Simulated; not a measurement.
Problem. Am2+, 93 electrons, occupied as [Rn] 5f7. Calculated with a radial shooting solver on a logarithmic mesh with Libxc functionals: Dirac Kohn-Sham, BLYP, spin-unpolarised, spherical densities, finite nucleus; open shells fill j = l - 1/2 first; Fermi nuclear charge, rms radius 5.9048 fm. Some entries of the table are withheld. Estimate them.

orbital,occ.,eigenvalue (eV),r(max) (bohr),<1/r> (bohr^-1)
1s1/2,2,-125099.9,0.007664,129.8
2s1/2,2,-23663.29,0.04622,33.07
2p1/2,2,-22873.71,0.03265,(1)
2p3/2,4,-18378.52,0.04198,(2)
3s1/2,2,-6043.188,0.1307,11.99
3p1/2,2,(3),0.1206,11.91
3p3/2,4,(4),0.1391,9.417
3d3/2,4,-4046.968,0.1067,9.321
3d5/2,6,-3838.879,0.1115,8.835
4s1/2,2,-1576.396,0.2903,5.146
4p1/2,2,-1408.249,0.2858,5.040
4p3/2,4,-1131.539,0.3212,4.183
4d3/2,4,-862.7930,0.3084,4.007
4d5/2,6,-812.4344,0.3185,3.835
4f5/2,6,-458.6435,0.2688,3.581
4f7/2,8,-445.1598,0.2731,3.517
5s1/2,2,-363.3774,0.5980,2.307
5p1/2,2,-296.2432,0.6129,2.197
5p3/2,4,-228.1731,0.6854,1.874
5d3/2,4,(5),0.7347,(6)
5d5/2,6,(7),0.7582,(8)
6s1/2,2,-63.6348,1.269,0.9613
6p1/2,2,-44.2118,(9),0.8487
6p3/2,4,-33.6055,(10),0.7106
5f5/2,6,-16.0910,0.9513,(11)
5f7/2,1,-14.9351,0.9716,(12)
7s1/2,0,-14.9270,3.131,0.3635
6d3/2,0,-13.5470,2.213,0.4630
6d5/2,0,-12.8878,2.324,0.4407
7p1/2,0,-11.0312,3.683,0.3073
7p3/2,0,-9.6013,4.163,0.2744

Solution. 
(1) 2p1/2 <1/r> (bohr^-1): 33.08
(2) 2p3/2 <1/r> (bohr^-1): 23.66
(3) 3p1/2 eigenvalue (eV): -5676.664
(4) 3p3/2 eigenvalue (eV): -4632.250
(5) 5d3/2 eigenvalue (eV): -129.4575
(6) 5d3/2 <1/r> (bohr^-1): 1.651
(7) 5d5/2 eigenvalue (eV): -119.3376
(8) 5d5/2 <1/r> (bohr^-1): 1.585
(9) 6p1/2 r(max) (bohr): 1.383
(10) 6p3/2 r(max) (bohr): 1.591
(11) 5f5/2 <1/r> (bohr^-1): 1.028
(12) 5f7/2 <1/r> (bohr^-1): 0.9943

The calculation behind this took 0.29 s (wall time) on one thread (processor not recorded).
